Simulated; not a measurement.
Reactions of CH$_{7}$AlOSSi (`C[S][Al]([OH])[SiH3]`).

Program: an electronic-structure code. Geometries: PBE0-D4/def2-TZVP. ΔE: electronic, gas phase. CBS: MP2 limit from def2 TZ/QZ plus the TZ coupled-cluster correction, frozen cores. This one scheme is used for every species. Functionals use def2-TZVPP. Elements past krypton have def2 core potentials. For Sn outer-core shells are correlated without core-valence functions, which leaves a few kJ/mol of doubt a bond. Each species was taken in one conformer, which may not be the lowest.

```csv
reaction,PBE0-D4 (kJ/mol),HF/CBS(def2) (kJ/mol),CCSD(T)/CBS(def2) (kJ/mol)
`C[S][Al]([OH])[SiH3]` + `FC(F)(F)Cl` → `[OH][Al]([SiH3])[Cl]` + `CSC(F)(F)F`,-82,-100,-89
`C[S][Al]([OH])[SiH3]` + `[AlH2][NH][SiH3]` → `[AlH2][N]([SiH3])[SiH3]` + `C[S][AlH][OH]`,-30,-53,-44
`C[S][Al]([OH])[SiH3]` + `C=NC(=C)F` → `C=[N][Al]([OH])[SiH3]` + `C=C(F)SC`,62,52,56
`C[S][Al]([OH])[SiH3]` + `BN[SiH2]Cl` → `BN([SiH3])[SiH2]Cl` + `C[S][AlH][OH]`,-15,-42,-32
`C[S][Al]([OH])[SiH3]` + CH₃OH → `C[O][Al]([OH])[SiH3]` + CH₃SH,-19,-42,-26
`C[S][Al]([OH])[SiH3]` + `[SnH4]` → `[OH][Al]([SiH3])[SnH3]` + CH₃SH,64,68,63
`C[S][Al]([OH])[SiH3]` + `CO[SiH2]F` → `C[S][AlH][OH]` + `CO[SiH](F)[SiH3]`,19,17,20
`C[S][Al]([OH])[SiH3]` + `CB(F)[SiH3]` → `[CH3][Al]([OH])[SiH3]` + `CSB(F)[SiH3]`,31,48,33
`C[S][Al]([OH])[SiH3]` + `[SiH3][NH][AlH][Cl]` → `[SiH3][N]([SiH3])[AlH][Cl]` + `C[S][AlH][OH]`,-33,-56,-47
`C[S][Al]([OH])[SiH3]` + `[NH2][Al]([OH])[SH]` → `[NH2][Al]([SH])[O][SiH3]` + `C[S][AlH][OH]`,-85,-137,-102
```

Largest T1 diagnostic: 0.014, for `[OH][Al]([SiH3])[SnH3]`.

Wall times of runs on species here (5 to 12 atoms): PBE0-D4/def2-TZVPP single point (26 runs), 0.35 to 9.5 s each on 2 to 4 threads, plus one NVIDIA H100 GPU for one of the runs; PBE0-D4/def2-TZVP vibrational analysis (22 runs), 7.5 s to 3.2 min each on 2 to 4 threads, plus one NVIDIA H100 GPU for one of the runs. They ran on various AMD EPYC, Arm Neoverse and Intel Xeon processors (where recorded). Some hosts and some GPUs were shared, and the program was a development build.
